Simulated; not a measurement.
Species: Bk11+. Configuration: [Hg] 5f4 6p2.

All-electron calculation, Dirac Kohn-Sham, relativistic LDA (MacDonald-Vosko exchange, VWN5 correlation), spin-unpolarised, spherical densities, finite nucleus; open shells fill j = l - 1/2 first; Fermi nuclear charge, rms radius 5.82 fm (estimated from 0.836 A^(1/3) + 0.57 fm). Program: a radial shooting solver on a logarithmic mesh with Libxc functionals.

Energy parts (eV):
total: -872664.35
kinetic: 1094888.73
electron-nucleus: -2263701.37
Hartree: 307643.21
exchange-correlation: -11494.91

Orbitals (lengths in bohr, moments of r in powers of bohr; r(max) is where P^2 peaks):
| orbital | occ. | eigenvalue (eV) | <r^2> | r(max) | small-component weight |
|---|---|---|---|---|---|
| 1s1/2 | 2 | -130812.6 | 0.0002273 | 0.007411 | 1.43e-01 |
| 2s1/2 | 2 | -25104.18 | 0.003315 | 0.04496 | 3.41e-02 |
| 2p1/2 | 2 | -24295.49 | 0.002253 | 0.03157 | 3.43e-02 |
| 2p3/2 | 4 | -19382.94 | 0.003409 | 0.04113 | 2.84e-02 |
| 3s1/2 | 2 | -6584.933 | 0.02145 | 0.1271 | 1.18e-02 |
| 3p1/2 | 2 | -6208.642 | 0.01913 | 0.1172 | 1.18e-02 |
| 3p3/2 | 4 | -5059.315 | 0.02516 | 0.1361 | 1.00e-02 |
| 3d3/2 | 4 | -4462.754 | 0.01872 | 0.1040 | 9.95e-03 |
| 3d5/2 | 6 | -4235.281 | 0.02031 | 0.1090 | 9.52e-03 |
| 4s1/2 | 2 | -1861.417 | 0.09820 | 0.2819 | 4.39e-03 |
| 4p1/2 | 2 | -1687.438 | 0.09710 | 0.2771 | 4.29e-03 |
| 4p3/2 | 4 | -1378.970 | 0.1233 | 0.3131 | 3.61e-03 |
| 4d3/2 | 4 | -1101.896 | 0.1207 | 0.2996 | 3.40e-03 |
| 4d5/2 | 6 | -1045.853 | 0.1288 | 0.3098 | 3.24e-03 |
| 4f5/2 | 6 | -679.1874 | 0.1182 | 0.2595 | 2.91e-03 |
| 4f7/2 | 8 | -663.8413 | 0.1220 | 0.2638 | 2.85e-03 |
| 5s1/2 | 2 | -559.8021 | 0.4032 | 0.5758 | 1.51e-03 |
| 5p1/2 | 2 | -488.6724 | 0.4303 | 0.5883 | 1.41e-03 |
| 5p3/2 | 4 | -409.1334 | 0.5424 | 0.6599 | 1.17e-03 |
| 5d3/2 | 4 | -303.3746 | 0.6464 | 0.6997 | 9.79e-04 |
| 5d5/2 | 6 | -291.0244 | 0.6882 | 0.7219 | 9.28e-04 |
| 5f5/2 | 4 | -171.2084 | 1.056 | 0.8351 | 6.06e-04 |
| 5f7/2 | 0 | -168.9913 | 1.086 | 0.8477 | 5.91e-04 |
| 6s1/2 | 2 | -212.3151 | 1.600 | 1.155 | 4.73e-04 |
| 6p1/2 | 2 | -187.0851 | 1.809 | 1.222 | 4.24e-04 |
| 6p3/2 | 0 | -167.2291 | 2.205 | 1.360 | 3.62e-04 |
| 6d3/2 | 0 | -131.3283 | 2.880 | 1.546 | 2.90e-04 |
| 6d5/2 | 0 | -128.3085 | 3.015 | 1.586 | 2.81e-04 |
| 7s1/2 | 0 | -111.1065 | 4.944 | 2.129 | 2.06e-04 |

The highest occupied level is 5f5/2 at -171.21 eV. The density falls to 0.001 e/bohr^3 at r = 2.49 bohr. The electron density at the nucleus is 9.276e+06 e/bohr^3. For comparison, the ionisation energy in NIST's Atomic Spectra Database is 195 eV (theoretical). In exact Kohn-Sham theory the highest level is minus the ionisation energy, but local and semilocal functionals leave it too shallow, through self-interaction and a potential that decays too fast; potentials with the right tail come closer. Summed over all electrons, <r^2> = 25.82 bohr^2, which gives a Langevin (diamagnetic) susceptibility term of -20.5 x 10^-6 cm^3/mol.

Beside tabulated values, note that spin-unpolarised runs miss the spin-polarisation part of the exchange energy of open shells.

Time and hardware: the run behind this took 0.17 s on one thread (processor not recorded).
